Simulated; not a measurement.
Values are calculated unless marked as measured or tabulated.
Polarisability of the bohrium ion Bh+, [Rn] 5f14 6d4 7s2, at imaginary frequency. Level of theory: scalar-relativistic Kohn-Sham, LDA (Slater exchange, Perdew-Wang correlation), spin-polarised, spherical densities, finite nucleus; open shells are filled with parallel spins first (spin-orbit coupling, left out, can overturn this in heavy ions); Fermi nuclear charge, rms radius 5.97 fm (estimated from 0.836 A^(1/3) + 0.57 fm) (a radial shooting solver on a logarithmic mesh with Libxc functionals). Response by self-consistent Sternheimer equations with the Hartree and adiabatic LDA kernel, the relativistic mass of each level held fixed and spin-orbit coupling left out.

w (hartree),alpha1(iw) (bohr^3)
0.00266,31.20
0.0143,31.16
0.0360,30.92
0.0697,30.17
0.118,28.47
0.186,25.41
0.280,21.07
0.413,16.14
0.605,11.51
0.892,7.702
1.35,4.832
2.12,2.791
3.59,1.416
6.94,0.5622
17.5,0.1287

Static values: alpha1 = 31.20 bohr^3 (4.624 angstrom^3; uncoupled 60.62). C6 = 337.1, triple-dipole C9 = 7221 atomic units. One-pole (London) frequency 4 C6 / (3 alpha1^2) = 0.462 hartree, against 0.517 for minus the highest occupied eigenvalue.

Cost: the calculation behind this took 2.7 s on one thread (processor not recorded).
